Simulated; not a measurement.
Values are calculated unless marked as measured or tabulated.
Fr2.5+, 84.5 electrons, occupied as [Hg] 6p(up 2.75, down 1.75) (fractional occupations, a model configuration).

Code: a radial shooting solver on a logarithmic mesh with Libxc functionals. Model: scalar-relativistic Kohn-Sham, PBE, spin-polarised, spherical densities, finite nucleus; Fermi nuclear charge, rms radius 5.6951 fm.

Energy parts (hartree):
total: -24246.9116
kinetic: 27890.8421
electron-nucleus: -60816.3839
Hartree: 9105.7038
exchange-correlation: -427.0737

Orbitals (lengths in bohr, moments of r in powers of bohr; r(90%) holds 90 % of the orbital's charge):
| orbital | occ. | eigenvalue (hartree) | r(90%) |
|---|---|---|---|
| 1s up | 1 | -3723.849 | 0.0273 |
| 1s down | 1 | -3723.848 | 0.0273 |
| 2s up | 1 | -681.9798 | 0.0970 |
| 2s down | 1 | -681.9793 | 0.0970 |
| 2p up | 3 | -576.8998 | 0.0934 |
| 2p down | 3 | -576.8990 | 0.0934 |
| 3s up | 1 | -168.8463 | 0.236 |
| 3s down | 1 | -168.8456 | 0.236 |
| 3p up | 3 | -139.2138 | 0.245 |
| 3p down | 3 | -139.2131 | 0.245 |
| 3d up | 5 | -111.2056 | 0.230 |
| 3d down | 5 | -111.2050 | 0.230 |
| 4s up | 1 | -41.46423 | 0.501 |
| 4s down | 1 | -41.46315 | 0.501 |
| 4p up | 3 | -31.76004 | 0.542 |
| 4p down | 3 | -31.75890 | 0.542 |
| 4d up | 5 | -21.22376 | 0.580 |
| 4d down | 5 | -21.22248 | 0.580 |
| 4f up | 7 | -9.78692 | 0.622 |
| 4f down | 7 | -9.78552 | 0.621 |
| 5s up | 1 | -8.95009 | 1.06 |
| 5s down | 1 | -8.94709 | 1.06 |
| 5p up | 3 | -6.08323 | 1.21 |
| 5p down | 3 | -6.08033 | 1.21 |
| 5d up | 5 | -2.92211 | 1.52 |
| 5d down | 5 | -2.91668 | 1.51 |
| 6s up | 1 | -1.81765 | 2.45 |
| 6s down | 1 | -1.79250 | 2.45 |
| 6p up | 2.75 | -1.18027 | 3.02 |
| 6p down | 1.75 | -1.15183 | 3.04 |

The highest occupied level is 6p down at -31.343 eV. The density falls to 0.001 e/bohr^3 at r = 3.86 bohr. The spin density at the nucleus is -8.224 e/bohr^3 (1s -0.784, 2s 0.256, 3s 0.279, 4s 0.154, 5s 0.657, 6s -8.785). Spin moment in Bohr magnetons: 1. The electron density at the nucleus is 4.459e+06 e/bohr^3 (large components only).

Time and hardware: the run behind this needed 0.38 s (wall time) on one thread (processor not recorded).
